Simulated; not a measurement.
# Energy profile

The step: CH₄AlFS ([CH3][Al]([F])[SH]) + H₂ → CH₄AlF ([CH3][AlH][F]) + H₂S (still joined by a long Al–S bond); bonds formed: Al1–H6, S2–H5; bonds broken: H5–H6; bonds weakened to dative contacts: Al1–S2 (atoms numbered as in the saddle structure below).

Al1  (0.046, -0.037, 0.541)
S2  (1.734, 1.159, -0.695)
C3  (-1.543, -0.389, -0.505)
F4  (0.045, 0.604, 2.069)
H5  (1.764, -0.320, -0.151)
H6  (1.261, -1.222, 0.440)
H7  (2.298, 1.577, 0.453)
H8  (-2.126, 0.527, -0.644)
H9  (-1.290, -0.779, -1.495)
H10  (-2.189, -1.122, -0.013)
(Å)

Electronic energies by CCSD(T) at an estimated basis limit (MP2 extrapolated from triple and quadruple zeta, plus CCSD(T) − MP2 in triple zeta), on PBE0-D4/def2-TZVP structures; CH6AlFS, closed shell; no counterpoise correction. Basis: def2-TZVPP and def2-QZVPP; cores frozen in the correlated methods. Extrapolation: Hartree–Fock as exp(−7.88 √X), correlation as X^−2.97.

Problem. Give the profile in kJ/mol, counted from the separated reactants. (An estimate is asked for; the value comes from the calculation.)

Solution. Computed:
```
                                                                                                              point  kJ/mol
separated: CH4AlFS (linked as [CH3][Al]([F])[SH]; Al1, S2, C3, F4, H7, H8, H9, H10; singlet) + H2 (H5, H6; singlet)     0.0
                                                                                                    start structure    -6.1
                                                                                                             saddle   114.1
                                                                                                      end structure    48.4
     separated: CH4AlF (linked as [CH3][AlH][F]; Al1, C3, F4, H6, H8, H9, H10; singlet) + H2S (S2, H5, H7; singlet)   101.1
```

T1 diagnostic: at most 0.012.

For scale, one of the runs: CCSD(T)/def2-TZVPP, 230 basis functions, launched by `dft run in.yaml --threads 4 --pin off --events-out ev --progress --plain --max-ram 9574MiB`. Time: 70 s of wall clock on 4 CPU threads of an Arm Neoverse V2; the host was shared. Peak host memory: 3.8 GiB.
